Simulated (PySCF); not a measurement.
A PySCF script (with the pyscf-properties extension) for the NMR shieldings of `C#C[Si@@](C)(Br)SC`, C4H7BrSSi, on a GFN2-xTB geometry:

```python
import basis_set_exchange as bse
import numpy as np
from pyscf import gto, dft
from pyscf.prop import nmr

atoms = """
C    -0.883071   -1.046303    2.372783
C    -0.681358   -0.378869    1.393170
Si   -0.274985    0.606190   -0.117532
C    -1.745747    1.529281   -0.849070
Br    1.264933    2.096155    0.573758
S     0.608071   -0.694260   -1.590762
C     2.026263   -1.317255   -0.640081
H    -1.078437   -1.619170    3.233303
H    -2.512791    0.836735   -1.179229
H    -2.182102    2.188853   -0.105345
H    -1.447620    2.132170   -1.702475
H     1.670931   -1.865021    0.228036
H     2.574255   -1.979652   -1.302100
H     2.660981   -0.489326   -0.336621
"""
names = dict.fromkeys(["C", "Si", "Br", "S", "H"], "pcSseg-1")
basis = {el: gto.basis.parse(bse.get_basis(n, elements=[el], fmt="nwchem")) for el, n in names.items()}
mol = gto.M(atom=atoms, basis=basis, charge=0, verbose=0)
mf = dft.RKS(mol, xc="PBE0")
mf.grids.level = 2
mf.grids.alignment = dft.numint.BLKSIZE   # the property module wants whole blocks of grid points
mf.conv_tol = 1e-9
mf.kernel()

calc = nmr.RKS(mf)   # GIAO
C = mf.mo_coeff
Co = C[:, mf.mo_occ > 0]
resp = mf.gen_response(singlet=True, hermi=2)
def vind(x):   # induced exchange potential for any number of trial vectors
    d = np.einsum("pi,xij,qj->xpq", C, 2 * x.reshape(-1, C.shape[1], Co.shape[1]), Co, optimize=True)
    return np.einsum("xpq,pi,qj->xij", resp(d - d.transpose(0, 2, 1)), C, Co, optimize=True).ravel()
mo1, _ = nmr.rhf.solve_mo1(calc, with_cphf=vind)
sigma = calc.kernel(mo1)
for i, s in enumerate(sigma):   # ppm
    print("%2d %-2s %9.2f" % (i, mol.atom_pure_symbol(i), np.trace(s) / 3))
```

Q: What does it print?

A: 
```
 0 C      81.58
 1 C      98.00
 2 Si    329.87
 3 C     180.53
 4 Br   2510.69
 5 S     613.48
 6 C     172.53
 7 H      29.37
 8 H      31.07
 9 H      30.86
10 H      30.89
11 H      29.31
12 H      29.51
13 H      29.26
```

These numbers come from an equivalent density-fitted implementation of the same equations, which agrees with the script to about 0.01 ppm for H and up to a few tenths of a ppm for heavy atoms, so last digits may differ.

Relativistic effects, spin–orbit coupling among them, are left out; they matter for Br and for the light atoms bonded to it.

Size and cost of the density-fitted run: 192 basis functions, 61 s wall time on 1 thread of an Arm Neoverse N1, shared host; peak memory 0.81 GiB.
